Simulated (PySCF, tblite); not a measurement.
Isomers of C3H7F3Si2, one GFN2-xTB conformer each. Single-point energies are computed at PBE0/pcSseg-1 (PySCF, gas phase, no added dispersion term), electronic only.

```tsv
SMILES	GFN2-xTB relative energy (kJ/mol)
FC(F)(F)C1[SiH2]C[SiH2]1	0.0
FC(F)(F)[SiH]1C[SiH2]C1	65.9
```

Conformers: `[F:1][C:2]([F:3])([F:4])[SiH:5]1[CH2:6][SiH2:7][CH2:8]1` with C2–Si5–C6–Si7 -102°, Si5–C6–Si7–C8 -7°, C6–Si7–C8–Si5 7°, C2–Si5–C8–Si7 101°.

Problem. What does PBE0/pcSseg-1 give for the same structures?

Solution. 
| SMILES | PBE0/pcSseg-1 E (Eh) | PBE0/pcSseg-1 (kJ/mol) | GFN2-xTB (kJ/mol) | point group |
| --- | --- | --- | --- | --- |
| FC(F)(F)C1[SiH2]C[SiH2]1 | -996.33626 | 0.0 | 0.0 | Cs |
| FC(F)(F)[SiH]1C[SiH2]C1 | -996.33333 | 7.7 | 65.9 | Cs |

Both levels put the same isomer lowest. Neighbours about 10 kJ/mol apart or less (FC(F)(F)C1[SiH2]C[SiH2]1 and FC(F)(F)[SiH]1C[SiH2]C1) can change places with a better method, another conformer or zero-point energy.

Problem. Which frontier levels, dipoles and rotational constants go with these structures?

Solution. 
```csv
SMILES,"HOMO (eV, PBE0/pcSseg-1)",LUMO (eV),dipole (D),"A, B, C (MHz)"
FC(F)(F)C1[SiH2]C[SiH2]1,-8.50,-0.47,3.00,"2189, 1167, 920.7"
FC(F)(F)[SiH]1C[SiH2]C1,-8.36,-0.33,2.88,"2606, 894.9, 876.6"
```

Problem. What happens when harmonic zero-point energies from GFN2-xTB frequencies are added?

Solution. 
| SMILES | ZPE (kJ/mol) | electronic (kJ/mol) | with ZPE (kJ/mol) |
| --- | --- | --- | --- |
| FC(F)(F)C1[SiH2]C[SiH2]1 | 233.9 | 0.0 | 0.0 |
| FC(F)(F)[SiH]1C[SiH2]C1 | 237.5 | 7.7 | 11.3 |

The zero-point energies span 3.6 kJ/mol. The order is unchanged.

Problem. As an exercise, what shares would exp(−E/RT) give at 2000 K from these electronic energies alone (no entropy, no degeneracies)?

Solution. RT = 16.629 kJ/mol: FC(F)(F)C1[SiH2]C[SiH2]1 61.4 %, FC(F)(F)[SiH]1C[SiH2]C1 38.6 %.

Wall-clock times with 15 atoms in the input: PBE0/pcSseg-1 NMR shielding in PySCF (2 runs), 17 to 33 s each. They ran on one thread of AMD EPYC 9R45 or Arm Neoverse V1. The times give a sense of scale. The hosts were shared with other jobs.
